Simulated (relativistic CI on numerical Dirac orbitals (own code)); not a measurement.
# One change at a time: Og⁸³⁺

Base calculation: Dirac-Coulomb-Breit CI, KLI orbitals optimised for each configuration, model QED (radiative potential, 1s self-energy scaled to tabulated hydrogen-like ionisation energies up to Z = 110 and extrapolated), unscaled Slater integrals.

Configuration list (outside the closed core [Ar] 3d10): 4s2.4p5, 4s2.4p4.4d, 4s.4p6, 4s2.4p4.4f, 4s.4p5.4d, 4s.4p5.4f, 4s2.4p3.4d.4f, 4s.4p4.4d2, 4p6.4d, 4s2.4p4.5s, 4p5.4d2, 4p4.4d3, 4p4.4d2.4f, 4p4.4d2.5s. Double excitations out of closed p, d and f shells are left out; levels of such configurations are missing from the list, as are those of other unlisted configurations, and high levels can miss mixing partners.

Variants: (1) QED terms removed. Shifts of the energy above 4s2.4p5 2P°_3/2, in eV, for the lowest level and the first level of each name with at least 55 % of one term (blank where a level changes its place among those of its configuration and J or its character, or is not in the variant):

```tsv
Level	Base	Δ(1)
4s2.4p5 2P°_3/2	0.00	0.00
4s2.4p4.4d 4F_9/2	534.09	+2.28
4s2.4p4.4d 2P_1/2	543.98	+2.29
4s2.4p4.4d 2D_5/2	559.89	+2.28
4s2.4p4.4f 4D°_1/2	912.67	+2.88
4s2.4p4.4f 4G°_11/2	979.81	+2.66
4s2.4p4.4f 2F°_7/2	990.29	+2.67
4s2.4p5 2P°_1/2	1294.29	+0.44
```

At this charge energies of transitions that change n are usually good to better than 1 %, and those within a shell (Δn = 0) to a few per cent.

Ionisation energy from the two ground configurations alone: base 7362.44 eV; QED terms removed 7364.81 eV.

LS names give the leading component of a level, which can be under half, so a name can repeat, a term be missing and a line seem to break the LS rules.

Time and hardware: of two timed runs behind this, the shorter needed 2.2 s of wall time and the longer 2.6 s, on one thread of Intel Xeon Platinum 8488C (Sapphire Rapids). The hosts were shared, so the times are rough.
